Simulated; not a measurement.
`O[CH2][GaH][OH]` + H₂ → `O[CH2][GaH2]` + H₂O  (hydrogenolysis of a Ga–O bond)

Isolated molecules relaxed with PBE0-D4/def2-TZVP; ΔE leaves out vibrations. CBS: MP2 limit from def2 TZ/QZ plus the TZ coupled-cluster correction, frozen cores. This one scheme is used for every species. Functionals use def2-TZVPP. HSE06 is defined as in plane-wave codes. For Ga outer-core shells are correlated without core-valence functions, which leaves a few kJ/mol of doubt a bond. Scalar relativity is left out up to krypton. Each species was taken in one conformer, which may not be the lowest.

`O[CH2][GaH][OH]`:

```xyz
9

O     0.440    1.083    1.128
C    -0.609    0.169    0.819
Ga   -0.303   -0.738   -0.930
O     1.130   -0.097   -1.794
H     1.213    0.579    1.394
H    -1.522    0.767    0.745
H    -0.786   -0.539    1.638
H    -1.059   -1.888   -1.665
H     1.496    0.664   -1.335
```

H₂:

Z-matrix (Å, degrees):
```
H
H 1 0.746
```

`O[CH2][GaH2]`:

```xyz
8

O    -0.748   -0.124   -1.250
C    -0.578    0.401    0.071
Ga    1.152   -0.457    0.567
H    -1.567    0.210   -1.623
H    -1.403    0.102    0.728
H    -0.523    1.495    0.063
H     1.158   -1.881    1.232
H     2.508    0.254    0.212
```

H₂O:

Cartesian coordinates in Å:
```
O 0.246 -0.283 -0.105
H -0.169 0.372 -0.672
H -0.077 -0.089 0.777
```

| level | ΔE (kJ/mol) | difference from CCSD(T)/CBS |
| --- | --- | --- |
| revPBE-D4 | 62.5 | 6.1 |
| r2SCAN-D4 | 65.6 | 9.2 |
| r2SCAN0-D4 | 55.5 | -0.9 |
| HSE06-D4 | 51.1 | -5.3 |
| PBE-QIDH | 51.9 | -4.5 |
| revPBE | 56.0 | -0.4 |
| r2SCANh | 60.5 | 4.1 |
| HSE06 | 48.8 | -7.6 |
| CAM-B3LYP | 53.1 | -3.3 |
| CCSD/def2-SVP | 52.9 | -3.5 |
| CCSD(T)/CBS | 56.4 | 0 |

Largest T1 diagnostic among the species: 0.014.

From PBE to PBE0 (25 % exact exchange), in def2-TZVPP and without D4, ΔE moves by −10.3 kJ/mol. In def2-TZVPP, CCSD(T) changes the Hartree–Fock value by +23.7 kJ/mol (the triples alone add +5.9 kJ/mol) and MP2 changes it by +29.9 kJ/mol. The D4 term adds +4.4 kJ/mol with B3LYP and +2.4 kJ/mol with PBE0; it sums over pairs of atoms, weighted by their polarisabilities, and B3LYP, whose exchange is more repulsive, gets the larger term.

CCSD(T)/CBS has its own doubt, a few kJ/mol and more with outer-core shells, so smaller differences from it don't rank the levels.

B3LYP here is the variant with VWN-RPA as its local correlation; programs differ in this.

Wall times of runs on species here (2 to 9 atoms): revPBE-D4/def2-TZVPP single point (4 runs), 0.1 to 1.5 s each; PBE0-D4/def2-TZVPP single point (4 runs), 0.05 to 2 s each; CCSD(T)/def2-SVP single point (4 runs), 0.1 to 4.1 s each; r2SCAN0-D4/def2-TZVPP single point (4 runs), 0.15 to 3.6 s each; PBE0-D4/def2-TZVP relaxation (4 runs), 0.15 to 30 s each; PBE0-D4/def2-TZVP vibrational analysis (4 runs), 0.15 s to 1.7 min each. They ran on 2 to 4 threads of Arm Neoverse V2 or Intel Xeon Platinum 8488C (where recorded). Some hosts were shared, so the times are rough. The program was a development build.
